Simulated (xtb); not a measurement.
Species: [Ag(C2H4)(H)] (charge 0, multiplicity 1).

Task: Give a relaxed geometry from xtb with GFN2-xTB.

Result: Several could match; the one computed here: the end point of this relaxation (other conformers can exist).
Z-matrix (Å, degrees):
```
C
C 1 1.3393
H 2 1.0810 1 121.54
H 1 1.0810 2 121.54 3 -168.48
H 2 1.0810 3 115.99 1 -169.09
H 1 1.0810 4 115.99 2 -169.09
Ag 2 2.2985 3 103.54 5 -112.67
H 7 1.5693 2 163.06 3 60.72
```
